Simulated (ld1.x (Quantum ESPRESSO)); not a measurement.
## Before and after: TM potential for thorium (Th)

```
Element                 : Th
Generator               : ld1.x (Quantum ESPRESSO) 7.5
Type                    : norm-conserving Troullier–Martins (Kleinman–Bylander form)
Functional              : PBE
Relativity              : scalar-relativistic
Frozen core             : [Xe] 4f14 5d10 6s2
Valence charge          : 10
Reference configuration : 5f0 6p6 6d2 7s2 7p0
Partial waves           : 6p (bound): rc 2.15 bohr; 6d (bound): rc 3.90 bohr; 5f (bound, empty): rc 2.00 bohr; 7s (bound): rc 3.70 bohr
Local potential         : the s channel
Core correction         : a·sin(br)/r model core inside 1.70 bohr
```

All-electron outer shells of the reference configuration (PBE, scalar-relativistic, ld1.x):

```csv
shell,level (eV),outermost node (bohr),outermost maximum (bohr)
5d,-90.90,0.44,0.83
6s,-45.89,0.81,1.42
6p,-23.33,0.93,1.67
7s,-4.41,1.82,3.53
5f,-3.80,0.46,1.15
6d,-3.08,1.13,2.43
7p,-1.25,2.27,4.89
```

Change: core correction a·sin(br)/r model core inside 2.36 bohr.

Cutoffs: the cutoffs (Ry, on a coarse ladder) from which the occupation-weighted sum of valence levels, in a spherical-Bessel basis at the reference potential, stays within 10 and 1 mRy of its value at 400 Ry; they do not see the model core or the augmentation charge, which bear on the density cutoff. Errors are all-electron minus pseudo energies relative to the spin-unpolarised reference configuration.

Q: How do hardness, ghosts and transferability respond?

A: The potential gets neither clearly harder nor softer (35 Ry and 45 Ry → 35 Ry and 45 Ry); of the 7 tests that both files solve, the error grows in 0 and shrinks in 2 by more than 15 % and 0.3 meV (median size 49.1 → 51.6 meV); neither file shows a bound ghost. A wider model core is smoother and lowers the density cutoff, which this test does not measure.

```tsv
quantity	base	changed
cutoff, loose	35 Ry	35 Ry
cutoff, tight	45 Ry	45 Ry
bound ghosts	none	none
error for 5f0 6p6 6d2 7s1 7p0, meV [ΔE 6.89 eV]	-6.5	-6.4
error for 5f0 6p6 6d2 7s0 7p0, meV [ΔE 19.07 eV]	-34	-33
error for 5f0 6p6 6d1 7s0 7p0, meV [ΔE 37.89 eV]	-29	-30
error for 5f1 6p6 6d1 7s1 7p0, meV [ΔE 6.63 eV]	-299	-163
error for 5f1 6p6 6d1 7s2 7p0, meV [ΔE 0.18 eV]	-217	-90
error for 5f0 6p6 6d0 7s0 7p0, meV [ΔE 65.04 eV]	-49	-52
error for 5f0 6p6 6d3 7s0 7p0, meV [ΔE 7.80 eV]	-59	-59
s: phases at 4.24 bohr within 0.05 rad from the reference energy up to (Ry; the scan ends near 5)	1.0	1.0
p: phases at 4.24 bohr within 0.05 rad from the reference energy up to (Ry; the scan ends near 5)	-0.4	-0.4
d: phases at 4.24 bohr within 0.05 rad from the reference energy up to (Ry; the scan ends near 5)	0.7	0.7
f: phases at 4.24 bohr within 0.05 rad from the reference energy up to (Ry; the scan ends near 5)	0.2	0.2
```

Base: The cutoffs count occupied waves only; the empty 5f level needs 70 Ry at the loose tolerance. Changed file: The cutoffs count occupied waves only; the empty 5f level needs 70 Ry at the loose tolerance.

Two timed runs behind this needed 1.8 s of wall time each, on one thread (processor not recorded).
